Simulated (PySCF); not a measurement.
C$_{4}$H$_{7}$, charge +1, singlet, at a GFN2-xTB geometry (a state made from the parent by changing its charge). Base run: CAMB3LYP/6-31G, TDA (PySCF).

Input for PySCF:
```python
from pyscf import gto, scf, dft, tdscf

mol = gto.Mole()
mol.atom = '''
    C    -0.35493968    1.29007676   -0.47544241
    C     0.03659570    0.04120698   -0.01443923
    C     1.39977355   -0.21209887    0.03695340
    C    -0.95530183   -0.98310075    0.40398788
    H    -1.40218545    1.56212367   -0.53743069
    H     0.36498769    2.03692771   -0.78526221
    H     1.77952494   -1.16323457    0.39200806
    H     2.13119640    0.52498764   -0.26927199
    H    -1.90427401   -0.53281783    0.68024645
    H    -1.14196684   -1.66945538   -0.42338939
    H    -0.58404923   -1.57503597    1.23674192
'''
mol.basis = '6-31g'
mol.charge = 1
mol.verbose = 3
mol.build()

mf = dft.RKS(mol)
mf.xc = 'camb3lyp'
mf.kernel()
td = mf.TDA()
td.nstates = 5
td.kernel()
td.analyze()
```

Each row names what was changed in the base input (with any setting that the change needs).

```
change                  first excitation (eV)  oscillator strength of the first  second (eV)  core-seconds (rough)
----------------------  ---------------------  --------------------------------  -----------  --------------------
base                                     4.91                             0.006         5.14                    50
basis = 6-31G*                           4.91                             0.005         5.15                    70
states = triplets                           ?                                 -            ?                    50
functional = m062x                       4.77                             0.003         5.09                    60
basis = cc-pVDZ                             ?                                 ?            ?                   100
functional = wb97x                       5.02                             0.004         5.29                    50
functional = bhandhlyp                   5.36                             0.128         5.44                    30
nstates = 15                             4.91                             0.006         5.14                    70
functional = blyp                           ?                                 ?            ?                    30
functional = lc_wpbe                     5.02                             0.002         5.40                    50
```

Task: Complete the blanks.

Result: 
- states = triplets, first excitation (eV): 1.96
- states = triplets, second (eV): 4.65
- basis = cc-pVDZ, first excitation (eV): 4.85
- basis = cc-pVDZ, oscillator strength of the first: 0.007
- basis = cc-pVDZ, second (eV): 5.05
- functional = blyp, first excitation (eV): 3.66
- functional = blyp, oscillator strength of the first: 0.000
- functional = blyp, second (eV): 3.85

An iterative solver can miss low states, so a row lists the states that it found.
